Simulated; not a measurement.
Saddle point of CH₁₀Cl₂O₂Si₂, closed shell (CH₆Cl₂Si₂ ([CH3][Si]([SiH3])([Cl])[Cl]) + H₂O + H₂O → CH₄Cl₂OSi ([CH3][Si]([OH])([Cl])[Cl]) + SiH₄ + H₂O; bonds formed: Si1–O7, Si2–H8, H6–O9; bonds broken: Si1–Si2, H6–O7, H8–O9), PBE0-D4/def2-TZVP structure:

```csv
atom,x (Å),y (Å),z (Å)
Si1,-0.5176,0.4880,0.0281
Si2,1.9009,-0.0316,-0.5726
Cl3,-2.2409,0.1622,-1.1594
Cl4,0.1066,2.2715,-1.0962
C5,-0.8973,1.4401,1.5891
H6,-0.4285,-2.0880,-0.5397
O7,-0.5132,-1.1234,0.7503
H8,0.4461,-0.9899,-1.2397
O9,-0.1092,-2.0667,-1.5011
H10,2.1358,0.7925,0.6447
H11,2.5315,-1.3584,-0.3025
H12,2.5016,0.5861,-1.7741
H13,-1.5056,0.8668,2.2933
H14,0.0416,1.7013,2.0849
H15,-1.4098,2.3692,1.3403
H16,-1.1494,-1.2209,1.4645
H17,-0.8925,-1.7989,-2.0100
```

Energies are electronic, without zero-point energy. Barriers and step energies count from the start structure reached by relaxing down the imaginary mode; all methods use the PBE0-D4 structures, on which another method's saddle can fall below an end. Computed with an electronic-structure code (basis: def2-TZVPP, with def2-QZVPP for the basis limit); correlated methods freeze the cores. B3LYP uses VWN-RPA correlation. Extrapolation: Hartree–Fock as exp(−7.88 √X), correlation as X^−2.97.

| method | barrier (kJ/mol) | step energy (kJ/mol) |
| --- | --- | --- |
| SPW92 | 104.2 | -84.6 |
| PBE-D4 | 160.7 | -86.6 |
| BLYP-D4 | 188.1 | -102.8 |
| r2SCAN-D4 | ? | -107.8 |
| B97M-V | ? | -110.5 |
| PBE0-D4 | 184.1 | -94.4 |
| B3LYP-D4 | 205.6 | -107.8 |
| r2SCAN0-D4 | 188.9 | -109.5 |
| BHLYP-D4 | 234.6 | -115.6 |
| CAM-B3LYP-D4 | ? | -114.9 |
| wB97X-V | 207.1 | -108.1 |
| wB97M-V | 196.2 | -111.8 |
| B2PLYP | 212.7 | -113.9 |
| PBE-QIDH | 198.1 | -106.1 |
| RPA on PBE | 207.5 | -113.4 |
| HF | 318.2 | -138.7 |
| MP2 | 197.5 | -114.3 |
| CCSD | 229.6 | -114.8 |
| CCSD(T) | 209.8 | -111.0 |

(1) Fill in the withheld barriers. (To be estimated.)

No T1 diagnostic of these runs exceeds 0.012.

## Answers

(1) By the calculation: CAM-B3LYP-D4 210.0; r2SCAN-D4 169.8; B97M-V 191.3 kJ/mol. Each is the energy of the saddle less that of the start structure, by the same method.

For comparison, the barrier by CCSD(T) at an estimated basis limit (MP2 extrapolated from triple and quadruple zeta, plus CCSD(T) − MP2 in triple zeta) is 206.3 kJ/mol.

Labels in which every atom is bracketed show which atoms are joined, not bond orders.

For scale, one of the runs: CCSD(T)/def2-TZVPP, 401 basis functions, launched by `dft run in.yaml --threads 4 --pin off --events-out ev --progress --plain --max-ram 66560MiB --backend cuda --devices 0, --max-vram 37GiB`. The run took 25 s on 4 CPU threads of an AMD EPYC 7R13 and a share of one NVIDIA H100 (shared host), with 1 GiB of host memory at its peak.
